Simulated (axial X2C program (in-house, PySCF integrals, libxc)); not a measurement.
# Spin–orbit effects down a group: molecules with N (ions), MP2

Computed with an axial X2C code built on PySCF integrals, spin-free (one-electron X2C) or two-component (2c: spin–orbit coupling with atomic mean-field Coulomb and Gaunt terms, which also bring small scalar terms), in Dyall basis sets with cores contracted in-house; open shells are unrestricted.

Basis sets: Fr dyall-cv3z, Li dyall-cv3z, N dyall-av3z, Na dyall-cv3z, Rb dyall-cv3z. Frozen shells (counts by l): LiN⁺ N 1s, Li 1s, 5 electrons correlated; NaN⁺ Na 1s, N 1s, 13 electrons correlated; RbN⁺ Rb 3s2p1d, N 1s, 13 electrons correlated; FrN⁺ Fr 5s4p3d1f, N 1s, 13 electrons correlated. Where the outer core of a metal is frozen, bonds come out longer and ionisation energies lower. Frozen cores can differ along the series, which adds to the trend.

```json
{"molecule": "LiN⁺", "spin-free state": "M_S = 3/2, Λ = 0", "Re (Å)": "2.259", "ωe (cm⁻¹)": "254.1", "De (eV)": "0.20", "2c state": "Ω = 3/2", "Re 2c (Å)": "2.260", "ωe 2c (cm⁻¹)": "254.1", "De 2c (eV)": "0.20"}
{"molecule": "NaN⁺", "spin-free state": "M_S = 3/2, Λ = 0", "Re (Å)": "2.654", "ωe (cm⁻¹)": "139.0", "De (eV)": "0.12", "2c state": "Ω = 3/2", "Re 2c (Å)": "2.654", "ωe 2c (cm⁻¹)": "139.0", "De 2c (eV)": "0.12"}
{"molecule": "RbN⁺", "spin-free state": "?", "Re (Å)": "?", "ωe (cm⁻¹)": "?", "De (eV)": "?", "2c state": "?", "Re 2c (Å)": "?", "ωe 2c (cm⁻¹)": "?", "De 2c (eV)": "?"}
{"molecule": "FrN⁺", "spin-free state": "M_S = 3/2, Λ = 0", "Re (Å)": "3.600", "ωe (cm⁻¹)": "65.0", "De (eV)": "0.05", "2c state": "Ω = 3/2", "Re 2c (Å)": "3.602", "ωe 2c (cm⁻¹)": "64.7", "De 2c (eV)": "0.05"}
```

Q: Estimate the 2c Re and ωe of RbN⁺ as the mean of its neighbours in the table.

A: Re ≈ 3.128 Å, ωe ≈ 101.8 cm⁻¹. The MP2 runs give the row below, so the estimate misses by -0.152 Å and 21.8 cm⁻¹.

| molecule | spin-free state | Re (Å) | ωe (cm⁻¹) | De (eV) | 2c state | Re 2c (Å) | ωe 2c (cm⁻¹) | De 2c (eV) |
| --- | --- | --- | --- | --- | --- | --- | --- | --- |
| RbN⁺ | M_S = 3/2, Λ = 0 | 3.279 | 80.0 | 0.06 | Ω = 3/2 | 3.280 | 80.0 | 0.06 |

Fragments in 2c: N + Li+, Na+ + N, Rb+ + N, Fr+ + N. Each entry is the lowest single determinant of a limited PBE0 search at one distance. De goes to single-determinant-based atoms at the same level (for ions the charge split of lowest energy) and is withheld (n/a) where an atom does not fit its ground term or J level. Main or longest-lived isotopes. One determinant is a doubtful description, or other states lie close, for LiN⁺, NaN⁺, RbN⁺, FrN⁺; these need not be ground states, and all values refer to the states named. With several unpaired electrons the Ω given is that of one determinant, not necessarily of the lowest component.

Time and hardware: 8 timed runs behind this (inputs of 2 atoms) took 0.69 to 14 s of wall time each (median 3.3 s), on one thread of Arm Neoverse V1 or Arm Neoverse V2. The hosts were shared, so the times are rough.
